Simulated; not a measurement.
Ar2+, configuration [He] 2s2 2p5.5 3s2 3p4 3d0.5 (fractional occupations, a model configuration). All-electron calculation, non-relativistic Kohn-Sham, r2SCAN, spin-polarised, spherical densities, point nucleus; open shells are filled with parallel spins first; meta-GGA in the generalised Kohn-Sham scheme. Program: a radial shooting solver on a logarithmic mesh with Libxc functionals.

Unscreened Slater integrals over Kohn-Sham orbitals (cm^-1). They are taken over the spin-up orbitals.

\begin{tabular}{lr}
integral & value \\ \hline
F0(3d,3d) & 112720 \\
F2(3d,3d) & 53663 \\
F4(3d,3d) & 33719 \\
F0(3d,3p) & 124740 \\
F2(3d,3p) & 59995 \\
G1(3d,3p) & 75225 \\
G3(3d,3p) & 45423 \\
F0(3d,3s) & 128730 \\
G2(3d,3s) & 56803 \\
F0(3d,2p) & 155220 \\
F2(3d,2p) & 23434 \\
G1(3d,2p) & 14822 \\
G3(3d,2p) & 8338.4 \\
F0(3p,3p) & 141000 \\
F2(3p,3p) & 71670 \\
F0(3p,3s) & 146340 \\
G1(3p,3s) & 97989 \\
F0(3p,2p) & 190860 \\
F2(3p,2p) & 35083 \\
G0(3p,2p) & 13853 \\
G2(3p,2p) & 14112 \\
F0(3s,3s) & 152370 \\
F0(3s,2p) & 201870 \\
G1(3s,2p) & 15667 \\
F0(2p,2p) & 542660 \\
F2(2p,2p) & 253640 \\
\end{tabular}

Derived for the open shells (J is the average intra-shell exchange parameter used in DFT+U). 2p: J = F2/5 = 50730 cm^-1. 3p: J = F2/5 = 14330 cm^-1; in LS coupling 1D lies 6 F2/25 = 17200 cm^-1 above 3P. 3d: Racah B = F2/49 - 5 F4/441 = 712.9 cm^-1, C = 35 F4/441 = 2676 cm^-1, C/B = 3.75, F4/F2 = 0.628, J = (F2 + F4)/14 = 6242 cm^-1.

Run time: the run behind this took 0.09 s of wall time on one thread (processor not recorded).
